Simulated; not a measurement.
# Ligand exchange: C3H7N + SiH3(GeH3) → C3H8Si + GeH3(NH2)

Species: C3H7N (allylamine) `C=CCN`, singlet; SiH3(GeH3), singlet; C3H8Si `C=CC[SiH3]`, singlet; GeH3(NH2), singlet. The partners trade NH2 for SiH3: C–NH2 and Ge–SiH3 bonds give way to C–SiH3 and Ge–NH2.

Shapes, held fixed at every level: PBE0-D4/def2-TZVP. Flexible molecules stand in one conformer, not always the lowest. Programs: an electronic-structure code. Electronic energies: no zero-point or thermal term.

| level | kind | ΔE (kJ/mol) | less CCSD(T)/def2-TZVPP |
| --- | --- | --- | --- |
| HF/def2-TZVPP | Hartree–Fock | -50.6 | 0.0 |
| PBE-D4/def2-TZVPP | GGA | -37.2 | +13.4 |
| B3LYP-D4/def2-TZVPP | global hybrid | -45.9 | +4.7 |
| PBE0-D4/def2-TZVPP | global hybrid | -40.2 | +10.4 |
| B2PLYP/def2-TZVPP | double hybrid | -49.4 | +1.2 |
| MP2/def2-TZVPP | perturbation theory | -59.9 | -9.3 |
| CCSD/def2-TZVPP | coupled cluster or CI | -50.0 | +0.6 |
| CCSD(T)/def2-TZVPP | coupled cluster or CI | -50.6 | 0.0 |

The highest level, CCSD(T)/def2-TZVPP, gives ΔE = -50.6 kJ/mol; the levels span -59.9 to -37.2. The column of differences is taken from that level and isn't an error. No measured value is set beside it here. Relativity is left out for Ge unless named. Correlated rows may include outer-core shells of Ge, which these sets cover unevenly.

Run times: 23 timed runs behind this (inputs of 7 to 12 atoms) needed 0.8 s to 2 min of wall time each (median 2.6 s), on 2 threads (processor not recorded). Of these: PBE-D4/def2-TZVPP single point (4 runs), 0.8 to 2.3 s each; CCSD(T)/def2-TZVPP single point (4 runs), 10 s to 2 min each. Each time covers all that its run computed. The program was a development build.
